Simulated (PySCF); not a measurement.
# Predicted spectroscopic data

[PySCF: PBE0/pcSseg-1 with gauge-including orbitals; structure optimised with GFN2-xTB; non-relativistic; single conformer; rapidly exchanging positions averaged; in vacuum]

δ = σ(ref) − σ, references computed at the same level: ¹H, ¹³C vs TMS. Splittings of carbon signals by F and P are missing where no couplings were computed. Where no couplings were computed, multiplicities follow the n + 1 count of equivalent neighbours, and m marks all less simple cases (inequivalent or close neighbours, rings, F or P nearby). Shifts are as computed. Against solution values, carbons near 30 ppm lie about +3 ppm off and those near 130 ppm about +5 ppm. Of 1211 compounds with measured shifts, 218 miss one by over three times the rms of a fit or turn the order of signals round; such compounds aren't used in these exercises. OH and NH positions are gas-phase values without hydrogen bonding to other molecules.

**1.** SMILES Cc1nn(C)c(C)p1, C₅H₉N₂P. ¹H NMR (500 MHz, computed): δ 3.99 (s, 3H), 2.68 (m, 3H), 2.64 (m, 3H). ¹³C{¹H} NMR (computed): δ 179.7, 178.4, 39.6, 20.7, 17.5.

**2.** `FC(/C(CC)=N\[SiH2]N)(F)F`, C₄H₉F₃N₂Si. ¹H NMR (500 MHz, computed): δ 5.43 (s, 2H), 2.64 (q, 2H), 1.13 (t, 3H), 0.40 (br s, 2H). ¹³C{¹H} NMR (computed): δ 174.0, 125.1, 34.7, 10.5.

Run times: of two timed runs behind this (PBE0/pcSseg-1 NMR shielding; inputs of 17 to 19 atoms), the shorter took 22 s of wall time and the longer 83 s, on one thread of Arm Neoverse N1 or Arm Neoverse V2. The hosts were shared, so the times are rough.
